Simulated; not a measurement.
Results of a calculation; reference values are marked as such.
Valence configurations of Hs3+ (all share [Rn]). Code: a radial shooting solver on a logarithmic mesh with Libxc functionals. Model: scalar-relativistic Kohn-Sham, r2SCAN, spin-polarised, spherical densities, finite nucleus; open shells are filled with parallel spins first (spin-orbit coupling, left out, can overturn this in heavy ions); meta-GGA in the generalised Kohn-Sham scheme; Fermi nuclear charge, rms radius 5.97 fm (estimated from 0.836 A^(1/3) + 0.57 fm). Energies are relative to 5f14 6d4 7s1; eigenvalues in eV for spin up.

valence	E (eV)	moment (Bohr magnetons)	e(5f)	e(6d)	e(7p)	e(7s)
5f14 6d4 7s1	0.000	5	-75.887	-35.857	-	-35.072
5f14 6d3.5 7s1.5	2.650	4	-77.174	-36.416	-	-35.297
5f14 6d3 7s2	4.628	3	-78.421	-36.927	-	-35.436
5f14 6d3.5 7s1 7p0.5	6.924	5	-78.122	-37.341	-23.336	-36.274
5f14 6d4 7p1	12.648	5	-77.866	-37.270	-23.465	-
5f14 6d3.5 7s0.5 7p1	13.336	5	-79.103	-38.030	-23.952	-36.679
5f14 6d2 7s2 7p1	19.343	3	-82.905	-39.708	-24.751	-37.722
5f13 6d5 7p1	54.477	7	-84.735	-39.287	-23.907	-
5f13 6d4 7s1 7p1	56.871	7	-87.289	-40.830	-24.816	-38.393
5f13 6d4 7p2	70.309	7	-89.194	-42.173	-25.861	-

NIST lists [Rn] 5f14 6d4 7s1 as the ground configuration; this level of theory agrees among the configurations tried. The energies are those of spherical high-spin densities, not of single terms.

Timing: 10 timed runs behind this took 0.29 to 0.33 s of wall time each (median 0.3 s), on one thread (processor not recorded).
